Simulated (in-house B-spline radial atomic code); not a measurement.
Ionisation energies with and without relativity, with size and susceptibility from the Dirac run. Dirac energy differences include first-order Breit, QED and recoil terms. NIST's values go from ground level to ground level; the uncertainty of those that are theory runs from under 0.1 % in few-electron ions to several per cent in heavy many-electron ones. Computed with a radial B-spline atomic code at the basis-set limit: non-relativistic Hartree-Fock and Dirac-Hartree-Fock, averages of the configuration (point nuclei without relativity, finite nuclei with it).

For ions that NIST doesn't list, the configuration is carried over from the isoelectronic series.

| ion | configuration | configuration after | ionisation non-relativistic (eV) | ionisation Dirac Breit and QED (eV) | tabulated value (eV) | radius at density 0.001 (bohr) | diamagnetic susceptibility (10⁻⁶ cm³/mol) |
| --- | --- | --- | --- | --- | --- | --- | --- |
| B2+ | [He] 2s1 | 1s2 | 37.82 | 37.82 | 37.93059 | 2.865 | -2.7008 |
| N2+ | [He] 2s2 2p1 | [He] 2s2 | ? | ? | ? | ? | ? |
| Ce2+ | [Xe] 4f2 | [Xe] 4f1 | 20.36 | 17.23 | 20.1974 | 3.665 | -34.229 |
| Er2+ | [Xe] 4f12 | [Xe] 4f11 | 25.69 | 20.97 | 22.7 | 3.298 | -28.928 |
| Yb2+ | [Xe] 4f14 | [Xe] 4f13 | ? | ? | ? | ? | ? |
| Db2+ | [Rn] 5f14 6d2 7s1 | [Rn] 5f14 6d2 | 18.62 | 22.94 | 23.1 | 4.152 | -47.849 |
| Sg2+ | [Rn] 5f14 6d3 7s1 | [Rn] 5f14 6d3 | 19.17 | 24.07 | 25.8 | 4.115 | -48.452 |
| Bh2+ | [Rn] 5f14 6d4 7s1 | [Rn] 5f14 6d4 | 19.69 | 25.18 | 26.7 | 4.065 | -48.804 |
| Lv2+ | [Rn] 5f14 6d10 7s2 7p2 | [Rn] 5f14 6d10 7s2 7p1 | 22.50 | 24.25 | - | 4.17 | -55.291 |

Task: Fill in the row of N2+.

Result: ionisation non-relativistic (eV): 47.17; ionisation Dirac Breit and QED (eV): 47.16; tabulated value (eV): 47.4453; radius at density 0.001 (bohr): 2.674; diamagnetic susceptibility (10⁻⁶ cm³/mol): -3.9315.

Task: Fill in the row of Yb2+.

Result: ionisation non-relativistic (eV): 26.10; ionisation Dirac Breit and QED (eV): 20.99; tabulated value (eV): 25.053; radius at density 0.001 (bohr): 3.243; diamagnetic susceptibility (10⁻⁶ cm³/mol): -28.037.

Run times: 36 timed runs behind this took 0.02 to 2.4 s of wall time each (median 0.2 s), on one thread (processor not recorded).
